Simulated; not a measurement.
Worked example: CHBrCl2 + SiH(CH3)Br2 → C2H4Cl2 + SiHBr3

Species: CHBrCl2 (bromodichloromethane) `ClC(Cl)Br`, singlet; SiH(CH3)Br2, singlet; C2H4Cl2 (1,1-dichloroethane) `CC(Cl)Cl`, singlet; SiHBr3 `Br[SiH](Br)Br`, singlet. The partners trade Br for CH3: C–Br and Si–CH3 bonds give way to C–CH3 and Si–Br.

Shapes, held fixed at every level: PBE0-D4/def2-TZVP. Programs: an electronic-structure code. The zero-point and thermal change to 298 K, harmonic and unscaled (PBE0-D4/def2-TZVP), is +5.9 kJ/mol.

At CCSD(T)/def2-TZVPP; 1 Eh = 2625.50 kJ/mol:

| species | energy (Eh) |
| --- | --- |
| CHBrCl2 | -3530.781167 |
| SiH(CH3)Br2 | -5475.018723 |
| C2H4Cl2 | -997.929613 |
| SiHBr3 | -8007.918035 |

Problem. Work out ΔH(298 K) of the reaction at this level.

Solution. 
1. Products less reactants: (-997.929613) + (-8007.918035) − [(-3530.781167) + (-5475.018723)] = -0.047758 Eh = -125.4 kJ/mol.
2. With the thermal change: -125.4 + (+5.9) = -119.5 kJ/mol.

Other levels give -144.7 (HF/def2-SVP) to -113.7 kJ/mol (PBE-D4/def2-TZVPP). No measured value is set beside it here. Relativity is left out for Br unless named. Correlated rows may include outer-core shells of Br, which these sets cover unevenly.

Cost: 16 timed runs behind this (inputs of 5 to 8 atoms) took 1.5 s to 5.3 min of wall time each (median 15 s), on 2 to 4 threads of various Arm Neoverse and Intel Xeon processors (where recorded). Some hosts were shared with other jobs. The program was a development build.
